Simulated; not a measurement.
The numbers below are computed, except where a source is named.
Species: the polonium ion Po71+. Configuration: [Ne] 3s2 3p1. Code: a radial shooting solver on a logarithmic mesh with Libxc functionals. Model: Dirac Kohn-Sham, PBE, spin-unpolarised, spherical densities, finite nucleus; open shells fill j = l - 1/2 first; Fermi nuclear charge, rms radius 5.5628 fm.

Radial electron density D(r) = 4 pi r^2 rho(r):

```
   r/bohr * D(r) (the largest magnitude, 134, reaches the edge; | marks zero)
0.0006627 |  *
0.0008225 |   *
 0.001021 |     *
 0.001267 |       *
 0.001572 |          *
 0.001952 |             *
 0.002422 |                  *
 0.002982 |                       *
 0.003701 |                            *
 0.004593 |                                   *
 0.005701 |                                         *
 0.007075 |                                              *
 0.008781 |                                                 *
   0.0109 |                                                 *
  0.01342 |                                               *
  0.01665 |                                           *
  0.02067 |                                        *
  0.02565 |                                         *
  0.03184 |                                              *
  0.03951 |                                                    *
  0.04904 |                                                      *
  0.06038 |                                               *
  0.07494 |                                *
    0.093 |                   *
   0.1154 |             *
   0.1433 |           *
   0.1778 |       *
   0.2207 |   *
   0.2717 |*
   0.3372 *
   0.4185 *
   0.5194 *
```

D(r) has 2 maxima, at r = 0.00998, 0.0460 bohr, and minima at 0.0222 bohr, inside which lie 2.14 electrons.

The run behind this took 0.06 s (wall time) on one thread (processor not recorded).
